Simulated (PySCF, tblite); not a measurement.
Isomers of C4H8FNSi2, one GFN2-xTB conformer each. Single-point energies are computed at PBE0/pcSseg-1 (PySCF, gas phase, no added dispersion term), electronic only.

Question: Rank them by PBE0/pcSseg-1 energy, lowest first (kJ/mol).
A. `[N:1]#[C:2][Si@@H:3]1[SiH2:4][CH2:5][CH2:6][C@H:7]1[F:8]` with C2–Si3–Si4–C5 -108°, Si3–Si4–C5–C6 27°, Si4–C5–C6–C7 -51°, C5–C6–C7–F8 -67°
B. `[CH:1]#[C:2][Si@@H:3]1[CH2:4][C@@H:5]([F:6])[SiH2:7][NH:8]1` with C2–Si3–C4–C5 -88°, Si3–C4–C5–F6 -159°, C4–C5–Si7–N8 28°, C5–Si7–N8–Si3 -8°
C. `[CH3:1][C@@H:2]1[SiH2:3][C@H:4]([F:5])[Si@@H:6]1[C:7]#[N:8]` with C1–C2–Si3–C4 -138°, C2–Si3–C4–F5 136°, Si3–C4–Si6–C7 95°, C1–C2–Si6–C4 138°
D. `[N:1]#[C:2][C@@H:3]1[CH2:4][SiH2:5][SiH2:6][C@@H:7]1[F:8]` with C2–C3–C4–Si5 -174°, C3–C4–Si5–Si6 24°, C4–Si5–Si6–C7 3°, Si5–Si6–C7–F8 89°

Answer: A (0.0), B (5.3), D (48.6), C (63.8).

As drawn, the lowest has an Si–Si bond, which the highest lacks; the highest has a four-membered ring, which the lowest lacks. Neighbours about 10 kJ/mol apart or less (N#C[Si@@H]1[SiH2]CC[C@H]1F and C#C[Si@@H]1C[C@@H](F)[SiH2]N1) can change places with a better method, another conformer or zero-point energy. GFN2-xTB itself gives, in the same order: 83.4, 0.0, 51.3, 160.8. GFN2-xTB puts C#C[Si@@H]1C[C@@H](F)[SiH2]N1 lowest instead; measured from each level's own lowest isomer, the values differ by up to 97.0 kJ/mol (C[C@@H]1[SiH2][C@H](F)[Si@@H]1C#N: 160.8 against 63.8).

Question: Which frontier levels, dipoles and rotational constants go with these structures?

Answer: 
```json
{"SMILES": "N#C[Si@@H]1[SiH2]CC[C@H]1F", "HOMO (eV, PBE0/pcSseg-1)": "-8.21", "LUMO (eV)": "-0.92", "dipole (D)": "3.25", "A, B, C (MHz)": "1784, 1153, 896.9"}
{"SMILES": "C#C[Si@@H]1C[C@@H](F)[SiH2]N1", "HOMO (eV, PBE0/pcSseg-1)": "-7.58", "LUMO (eV)": "-0.40", "dipole (D)": "2.25", "A, B, C (MHz)": "2343, 943.3, 811.3"}
{"SMILES": "N#C[C@@H]1C[SiH2][SiH2][C@@H]1F", "HOMO (eV, PBE0/pcSseg-1)": "-8.42", "LUMO (eV)": "-0.61", "dipole (D)": "4.83", "A, B, C (MHz)": "2287, 1080, 848.4"}
{"SMILES": "C[C@@H]1[SiH2][C@H](F)[Si@@H]1C#N", "HOMO (eV, PBE0/pcSseg-1)": "-8.05", "LUMO (eV)": "-1.18", "dipole (D)": "5.03", "A, B, C (MHz)": "1546, 1371, 909.1"}
```

Question: What happens when harmonic zero-point energies from GFN2-xTB frequencies are added?

Answer: 
```json
{"SMILES": "N#C[Si@@H]1[SiH2]CC[C@H]1F", "ZPE (kJ/mol)": "282.8", "electronic (kJ/mol)": "0.0", "with ZPE (kJ/mol)": "0.0"}
{"SMILES": "C#C[Si@@H]1C[C@@H](F)[SiH2]N1", "ZPE (kJ/mol)": "278.7", "electronic (kJ/mol)": "5.3", "with ZPE (kJ/mol)": "1.3"}
{"SMILES": "N#C[C@@H]1C[SiH2][SiH2][C@@H]1F", "ZPE (kJ/mol)": "276.3", "electronic (kJ/mol)": "48.6", "with ZPE (kJ/mol)": "42.2"}
{"SMILES": "C[C@@H]1[SiH2][C@H](F)[Si@@H]1C#N", "ZPE (kJ/mol)": "278.5", "electronic (kJ/mol)": "63.8", "with ZPE (kJ/mol)": "59.4"}
```

The zero-point energies span 6.5 kJ/mol. The order is unchanged.

Wall-clock times with 16 atoms in the input, where recorded: PBE0/pcSseg-1 NMR shielding in PySCF (4 runs), 28 to 50 s each. They ran on one thread of various Arm Neoverse and Intel Xeon processors (where recorded). Each time covers all that its run computed. Some hosts were shared, so the times are rough.
